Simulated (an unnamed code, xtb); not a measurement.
One start, two levels: SbF5 (intended: SMILES [F][Sb]([F])([F])([F])[F]), positions of Sb1 and F6 exchanged.

```xyz
6

Sb     1.4224    -0.7681     1.0097
F      1.0279     1.5685    -0.2548
F     -1.0306    -1.5635     0.2700
F     -1.3552     1.0349     0.8527
F     -0.0648    -0.2732    -1.8798
F      0.0003     0.0014     0.0024
```
Charge 0, spin multiplicity 1.

With GFN2-xTB in xtb the first stationary point (minimum) lies 224.4 kcal/mol below the start; the intended bonds are there; point group D3h.

### Question
What does B3LYP (VWN5)/def2-TZVP with def2 ECPs, restricted as run in the unnamed code give from the same start?

### Answer
A different structure: the first stationary point (very flat minimum (lowest mode 2 cm⁻¹; its symmetry is not resolved)) lies 305.8 kcal/mol below the start; it ends as a complex of F3Sb + F2 (closest contact F5···F6 2.7 Å), SMILES FF.[F][Sb]([F])[F]; point group Cs.
Distances (Å): Sb1–F2 1.902, Sb1–F3 1.902, Sb1–F5 1.905, F4–F6 1.399; angles (°): F2–Sb1–F3 95.0, F2–Sb1–F5 95.0, F3–Sb1–F5 95.0; closest contact between the pieces: F5···F6 2.71.
B3LYP (VWN5): Another start of this set ends 91.1 kcal/mol lower at this level (the intended structure, SMILES [F][Sb]([F])([F])([F])[F]; D3h).
B3LYP (VWN5): Distances between the pieces and their soft modes are only loosely converged. Bonds are judged by distance (1.2 times the sum of covalent radii, 1.32 for bridging hydrogen, 1.5 where pieces are held stiffly; atoms across a flat four-ring of two O, N, S or halogen bridges, and doubly bridged s-block atoms, are not joined).
